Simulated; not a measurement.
Task: Ts, configuration [Rn] 5f14 6d10 7s2 7p5 (a chosen configuration; the ground configuration is not known). All-electron calculation, Dirac Kohn-Sham, RPBE, spin-unpolarised, spherical densities, finite nucleus; open shells fill j = l - 1/2 first; Fermi nuclear charge, rms radius 6.13 fm (estimated from 0.836 A^(1/3) + 0.57 fm). Program: a radial shooting solver on a logarithmic mesh with Libxc functionals. Some entries of the table are withheld. Estimate them.

| orbital | occ. | eigenvalue (Ry) | <1/r> (bohr^-1) | <r> (bohr) |
|---|---|---|---|---|
| 1s1/2 | 2 | -15890.85 | 209.6 | 0.008989 |
| 2s1/2 | 2 | -3303.144 | 57.22 | 0.03680 |
| 2p1/2 | 2 | (1) | 58.86 | 0.02801 |
| 2p3/2 | 4 | (2) | 30.32 | 0.04237 |
| 3s1/2 | 2 | -895.0043 | 19.72 | 0.09839 |
| 3p1/2 | 2 | -858.6719 | 20.00 | 0.09029 |
| 3p3/2 | 4 | -607.4406 | 12.43 | 0.1159 |
| 3d3/2 | 4 | -547.1037 | (3) | 0.09851 |
| 3d5/2 | 6 | -506.8467 | (4) | 0.1053 |
| 4s1/2 | 2 | -262.0772 | 8.309 | 0.2113 |
| 4p1/2 | 2 | -243.4356 | 8.304 | 0.2060 |
| 4p3/2 | 4 | -170.7820 | 5.747 | 0.2522 |
| 4d3/2 | 4 | -141.1145 | 5.579 | 0.2430 |
| 4d5/2 | 6 | -130.0126 | 5.218 | 0.2548 |
| 4f5/2 | 6 | -91.22831 | 5.011 | 0.2337 |
| 4f7/2 | 8 | -87.91465 | 4.877 | 0.2392 |
| 5s1/2 | 2 | -71.58437 | 3.840 | 0.4151 |
| 5p1/2 | 2 | (5) | 3.761 | 0.4191 |
| 5p3/2 | 4 | (6) | 2.773 | 0.5071 |
| 5d3/2 | 4 | -28.66592 | 2.577 | 0.5307 |
| 5d5/2 | 6 | -25.73411 | 2.428 | 0.5555 |
| 6s1/2 | 2 | -14.86734 | 1.750 | 0.8251 |
| 6p1/2 | 2 | -11.50927 | 1.650 | 0.8675 |
| 5f5/2 | 6 | -10.42460 | 2.092 | 0.6200 |
| 5f7/2 | 8 | -9.75261 | 2.037 | 0.6344 |
| 6p3/2 | 4 | -6.49150 | 1.229 | 1.082 |
| 6d3/2 | 4 | -2.45976 | 0.9979 | 1.310 |
| 6d5/2 | 6 | -2.00258 | 0.9286 | 1.397 |
| 7s1/2 | 2 | -1.72459 | 0.6970 | (7) |
| 7p1/2 | 2 | -0.88820 | 0.5885 | 2.215 |
| 7p3/2 | 3 | -0.32893 | 0.3962 | 3.192 |

Result: 
(1) 2p1/2 eigenvalue (Ry): -3236.177
(2) 2p3/2 eigenvalue (Ry): -2205.307
(3) 3d3/2 <1/r> (bohr^-1): 12.33
(4) 3d5/2 <1/r> (bohr^-1): 11.33
(5) 5p1/2 eigenvalue (Ry): -62.92415
(6) 5p3/2 eigenvalue (Ry): -41.45312
(7) 7s1/2 <r> (bohr): 1.889

Run time: the calculation behind this needed 0.31 s of wall time on one thread of Arm Neoverse N1. The host was shared with other jobs, which can slow a run.
